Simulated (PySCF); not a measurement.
Ranking problems on computed properties.

All species are isolated and taken at one optimised geometry, non-relativistic unless stated. Electronic properties by PySCF.

The conformers computed, where there is a choice (atom-mapped SMILES and torsion angles):
- `[CH3:1][CH2:2][C:3](=[O:4])[SiH2:5][O:6][CH3:7]`: C1–C2–C3–O4 1°, C2–C3–Si5–O6 -160°, C3–Si5–O6–C7 -48°
- `[CH3:1][C:2](=[O:3])/[C:4]([F:5])=[CH:6]/[CH:7]([F:8])[F:9]`: C1–C2–C4–F5 0°, C4–C6–C7–F8 120°
- `[CH:1]#[C:2][C@@H:3]([CH2:4][OH:5])[C:6]([F:7])([F:8])[F:9]`: C2–C3–C4–O5 -66°, C2–C3–C6–F7 -62°, H–O5–C4–C3 61°
- `[CH3:1][C@:2]1([C:3]([F:4])=[C:5]([F:6])[F:7])[CH2:8][O:9]1`: C1–C2–C3–F4 -60°
- `[F:1][CH2:2][C@@H:3]1[O:4][C@@H:5]([F:6])[CH:7]=[C:8]1[F:9]`: F1–C2–C3–O4 65°
- `[CH2:1]=[C:2]1[C@@H:3]([F:4])[O:5][C@@H:6]1[CH:7]([F:8])[F:9]`: O5–C6–C7–F8 -70°
- `[N:1]#[C:2][CH2:3][C:4]#[C:5][C:6](=[O:7])[OH:8]`: H–O8–C6–C5 -179°
- `[CH2:1]=[C:2](/[CH:3]=[CH:4]\[F:5])[CH2:6][CH:7]([F:8])[F:9]`: C1–C2–C3–C4 179°, C1–C2–C6–C7 101°, C2–C6–C7–F8 180°
- `[CH2:1]=[CH:2][C:3]([O:4][CH2:5][F:6])=[C:7]([F:8])[F:9]`: C1–C2–C3–O4 1°, C2–C3–O4–C5 -172°, C3–O4–C5–F6 65°

The conformers of `FC1=C[C@@H](C(F)F)CC1` aren't listed.

(1) Rank by HOMO–LUMO gap, highest first (CAM-B3LYP/def2-SVPD at GFN2-xTB geometries).
A. `C(/C=C(/C(C)=O)F)(F)F`
B. `FC[C@@H]1O[C@@H](F)C=C1F`
C. `C[C@]1(C(F)=C(F)F)CO1`
D. `C#C[C@@H](CO)C(F)(F)F`
E. `O=C([SiH2]OC)CC`

(2) Give the two extremes of that set in kcal/mol.

(3) Rank by lowest singlet excitation, highest first (TDDFT CAM-B3LYP/def2-SVPD at GFN2-xTB geometries).
A. `FC[C@@H]1O[C@@H](F)C=C1F`
B. `C=C1[C@@H](F)O[C@@H]1C(F)F`
C. `OC(C#CCC#N)=O`
D. `C[C@]1(C(F)=C(F)F)CO1`

(4) Rank by HOMO energy, lowest first (CAM-B3LYP/def2-SVPD at GFN2-xTB geometries).
A. `N#CCC#CC(=O)O`
B. `C([C@H]1C(=C[C@H](F)O1)F)F`
C. `FC(CC(/C=C\F)=C)F`
D. `[C@H]1(C(F)F)O[C@H](F)C1=C`
E. `CCC(=O)[SiH2]OC`
F. `FC1=C[C@@H](C(F)F)CC1`

(5) Give the two extremes of that set in hartree.

(6) Rank by lowest triplet excitation (Tamm–Dancoff), highest first (TDA CAM-B3LYP/def2-SVPD at GFN2-xTB geometries).
A. `C#C[C@@H](CO)C(F)(F)F`
B. `O=C(CC)[SiH2]OC`
C. `C(/C=C(\F)C(=O)C)(F)F`
D. `C=CC(OCF)=C(F)F`
E. `C[C@]1(C(F)=C(F)F)CO1`
F. `C=C1[C@@H](F)O[C@@H]1C(F)F`

(7) By how much do the two ends of that ranking differ?

(8) Rank by static isotropic polarisability, lowest first (CAM-B3LYP/def2-SVPD at GFN2-xTB geometries).
A. `C(=C/F)/C(CC(F)F)=C`
B. `CCC(=O)[SiH2]OC`
C. `C[C@]1(C(F)=C(F)F)CO1`
D. `N#CCC#CC(=O)O`
E. `C=CC(OCF)=C(F)F`
F. `FC[C@@H]1O[C@@H](F)C=C1F`
G. `CC(=O)/C(F)=C/C(F)F`

(9) Rank by electronic spatial extent ⟨r²⟩ about the centre of nuclear charge, lowest first (CAM-B3LYP/def2-SVPD at GFN2-xTB geometries).
A. `C=C1[C@@H](F)O[C@@H]1C(F)F`
B. `O(C(C=C)=C(F)F)CF`
C. `FC[C@@H]1O[C@@H](F)C=C1F`
D. `C[C@]1(C(F)=C(F)F)CO1`
E. `CCC(=O)[SiH2]OC`
F. `CC(=O)/C(F)=C/C(F)F`

## Answers

(1) D (10.82 eV), B (10.19 eV), C (9.95 eV), A (8.38 eV), E (8.21 eV).

(2) `CCC(=O)[SiH2]OC`: 189 kcal/mol; `C#C[C@@H](CO)C(F)(F)F`: 249 kcal/mol.

(3) A (7.32 eV), B (7.01 eV), D (6.61 eV), C (4.93 eV).

(4) A (-10.04 eV), D (-9.85 eV), B (-9.59 eV), F (-8.70 eV), C (-8.36 eV), E (-8.12 eV).

(5) `N#CCC#CC(=O)O`: -0.369 Eh; `CCC(=O)[SiH2]OC`: -0.298 Eh.

(6) A (5.51 eV), E (4.49 eV), F (4.32 eV), C (3.39 eV), D (3.29 eV), B (2.88 eV).

(7) By 2.63 eV, between `C#C[C@@H](CO)C(F)(F)F` and `CCC(=O)[SiH2]OC`.

(8) F (62.2 au), C (63.9 au), G (67.0 au), D (68.8 au), E (70.7 au), A (76.9 au), B (80.2 au).

(9) C (1097 bohr²), D (1139 bohr²), A (1152 bohr²), B (1211 bohr²), E (1265 bohr²), F (1483 bohr²).

Time and hardware: 10 timed runs behind this (TDDFT CAM-B3LYP/def2-SVPD; inputs of 11 to 17 atoms) took 46 s to 1.9 min of wall time each (median 80 s), on one thread of various Arm Neoverse and Intel Xeon processors (where recorded). Some hosts were shared, so the times are rough.
